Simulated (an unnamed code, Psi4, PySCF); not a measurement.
C2H6O2, triplet, at the geometry of the source list (a higher spin typed on purpose: for a closed-shell molecule this is an excited state). Base run: CAMB3LYP/6-31G** (PySCF).

Geometry (Å):
```xyz
10

O      1.3026    -0.6877     0.1637
C      0.5477     0.4868    -0.0730
C     -0.8932     0.0509    -0.3401
O     -1.4448    -0.6133     0.7647
H      2.2143    -0.4481     0.3494
H      0.5752     1.1441     0.8061
H      0.9350     1.0338    -0.9426
H     -1.5196     0.9254    -0.5255
H     -0.9058    -0.5978    -1.2274
H     -0.8114    -1.2942     1.0245
```
Charge 0, spin multiplicity 3.
Orbitals are unrestricted.
All else is at PySCF's defaults.

The same geometry, method and basis name were run in the unnamed code and Psi4 and PySCF, at each program's defaults and at the settings that a row names. The base is PySCF at its defaults. Differences at the defaults can come from grids, fitting, cores and function types together.

```json
[
 {"code and settings": "PySCF, defaults (exact integrals, its default grid, spherical functions)", "ΔE vs base (mEh)": "0.000", "basis functions": "86", "E (Eh)": "-229.84844", "SCF cycles": "21", "dipole (D)": "2.38"},
 {"code and settings": "Psi4, defaults (density fitting with its default set, its default grid, Cartesian functions)", "ΔE vs base (mEh)": "-5.099", "basis functions": "90", "E (Eh)": "-229.85354", "SCF cycles": "19", "dipole (D)": "2.42"},
 {"code and settings": "unnamed code, defaults (factorised integrals, its default grid, Cartesian functions)", "ΔE vs base (mEh)": "-25.722", "basis functions": "90", "E (Eh)": "-229.87416", "SCF cycles": "-", "dipole (D)": "-"},
 {"code and settings": "PySCF, density fitting with def2-universal-jkfit", "ΔE vs base (mEh)": "-0.068", "basis functions": "86", "E (Eh)": "-229.84851", "SCF cycles": "21", "dipole (D)": "2.38"},
 {"code and settings": "PySCF, fine grid", "ΔE vs base (mEh)": "-0.002", "basis functions": "86", "E (Eh)": "-229.84844", "SCF cycles": "21", "dipole (D)": "2.38"},
 {"code and settings": "Psi4, exact integrals, spherical functions, fine grid", "ΔE vs base (mEh)": "-0.002", "basis functions": "86", "E (Eh)": "-229.84844", "SCF cycles": "25", "dipole (D)": "2.38"},
 {"code and settings": "unnamed code, high accuracy, Cartesian functions as the basis file defines them", "ΔE vs base (mEh)": "-25.726", "basis functions": "90", "E (Eh)": "-229.87417", "SCF cycles": "-", "dipole (D)": "-"}
]
```

Open shells are given as the SCF converged; they aren't shown to be the lowest states, and a large step between rows can be another state.
